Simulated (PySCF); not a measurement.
## How methods differ on the excitation energy of Po

Po [Xe] 4f14 5d10 6s2 6p4 (3P) → Po [Xe] 4f14 5d10 6s1 6p4 7s1 (5P), as a difference of total energies. Calculation: PySCF 2.14, in aug-cc-pVQZ-PP with ECP60MDF; a scalar-relativistic core potential. Correlated levels: valence: 5s2 5p6 5d10 frozen. The calculations carry no spin-orbit coupling.

| method | excitation energy (eV) |
| --- | --- |
| UHF | 15.417 |
| MP2 (valence) | 15.436 |
| SCS-MP2 (valence) | 15.553 |
| CCSD (valence) | 14.940 |
| CCSD(T) (valence) | 14.281 |

Q: How much does correlation contribute at CCSD(T) (valence)?

A: 14.281 − (15.417) = -1.136 eV, measured against UHF.

Spin-orbit coupling is strong in these open shells (close to jj coupling). The scalar numbers leave it out and a first-order estimate fails, so it can dominate the gap to the real levels.

The upper state lies above the first ionisation limit, where it may autoionise and the basis confines it. A Rydberg-like electron needs more diffuse functions than a valence basis has.

The promoted electron is Rydberg-like, and one or two diffuse shells describe it only roughly, which tends to raise the upper state.

The coupled-cluster amplitudes are large for the upper state (T1 above 0.03 or a double amplitude above 0.15), so a single reference is strained.
